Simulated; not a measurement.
Reactions of C$_{6}$H$_{19}$HfN$_{3}$Se (`C[N](C)[Hf]([SeH])([N](C)C)[N](C)C`).

Computed with an electronic-structure code on PBE0-D4/def2-TZVP structures; ΔE is electronic, products minus reactants. CCSD(T)/CBS is the MP2 limit (def2-TZVPP, def2-QZVPP) plus CCSD(T) − MP2 in def2-TZVPP, frozen cores. This one scheme is used for every species. Functionals use def2-TZVPP. def2 core potentials past Kr. For Br, Ga, Hf, I, Se outer-core shells are correlated without core-valence functions, which leaves a few kJ/mol of doubt a bond. Scalar relativity is left out up to krypton. One conformer a species, not always the lowest.

```csv
reaction,PBE-D4 (kJ/mol)
`C[N](C)[Hf]([SeH])([N](C)C)[N](C)C` + `C[CH2][AlH][I]` → `C[CH2][AlH][SeH]` + `C[N](C)[Hf]([I])([N](C)C)[N](C)C`,-29
`C[N](C)[Hf]([SeH])([N](C)C)[N](C)C` + `C[SiH](N)Br` → `C[N](C)[Hf]([Br])([N](C)C)[N](C)C` + `C[SiH](N)[SeH]`,-23
`C[N](C)[Hf]([SeH])([N](C)C)[N](C)C` + H–F → `C[N](C)[Hf]([F])([N](C)C)[N](C)C` + H₂Se,-64
`C[N](C)[Hf]([SeH])([N](C)C)[N](C)C` + HBr → `C[N](C)[Hf]([Br])([N](C)C)[N](C)C` + H₂Se,-64
`C[N](C)[Hf]([SeH])([N](C)C)[N](C)C` + HI → `C[N](C)[Hf]([I])([N](C)C)[N](C)C` + H₂Se,-58
`C[N](C)[Hf]([SeH])([N](C)C)[N](C)C` + `BI` → `C[N](C)[Hf]([I])([N](C)C)[N](C)C` + `B[SeH]`,-81
`C[N](C)[Hf]([SeH])([N](C)C)[N](C)C` + `[NH2][Ga]([F])[SH]` → `C[N](C)[Hf]([F])([SeH])[N](C)C` + `C[N](C)[Ga]([NH2])[SH]`,-59
`C[N](C)[Hf]([SeH])([N](C)C)[N](C)C` + H–F → `C[N](C)[Hf]([F])([SeH])[N](C)C` + `CNC`,-115
```

**Question.** Give the CCSD(T)/CBS values in the same order. (An estimate is asked.)

**Answer.** Computed: -30, -24, -50, -67, -64, -83, -57, -103 kJ/mol.

Largest T1 diagnostic: 0.014, for `C[N](C)[Hf]([F])([N](C)C)[N](C)C`.

Wall-clock times of runs on species here (2 to 30 atoms): PBE0-D4/def2-TZVPP single point (18 runs), 0.15 to 11 s each on 2 to 11 threads, plus one NVIDIA H100 GPU for 6 of the runs; CCSD(T)/def2-TZVPP single point (18 runs), 0.25 s to 3.6 min each on 2 to 11 threads, plus one NVIDIA H100 GPU for 7 of the runs. They ran on various AMD EPYC and Arm Neoverse processors (where recorded). Some hosts and some GPUs were shared, and the program was a development build.
